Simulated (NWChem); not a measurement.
CH8BP; SMILES of its parts BC.P

```xyz
11

B      0.7481    -0.6553     0.0000
H      1.4357    -0.5616    -1.0127
H      1.4357    -0.5616     1.0127
C     -0.3679    -1.8199     0.0000
H      0.1518    -2.7929     0.0000
H     -1.0187    -1.8163    -0.8908
H     -1.0187    -1.8163     0.8908
P     -0.0946     1.1060     0.0000
H     -0.9415     1.4688     1.0795
H     -0.9415     1.4688    -1.0795
H      0.7826     2.2173     0.0000
```
Atoms are numbered in this order, from 1.

Results from NWChem. Structure relaxed at the PBE0/def2-SVP level.

Question: Order these runs by computing time, cheapest first, and give rough ratios: PBE/STO-3G; PBE/def2-TZVPD; PBE/def2-SVPD.

Answer: PBE/STO-3G (1), PBE/def2-SVPD (7), PBE/def2-TZVPD (20). Ratios are rough, from one shared machine; the cheapest took very roughly 3 core-seconds. What differs between the cheapest and the dearest: highest occupied level (eV) -4.33 → -6.79; orbital gap (eV) 8.87 → 5.94; dipole (D) 5.20 → 3.50.
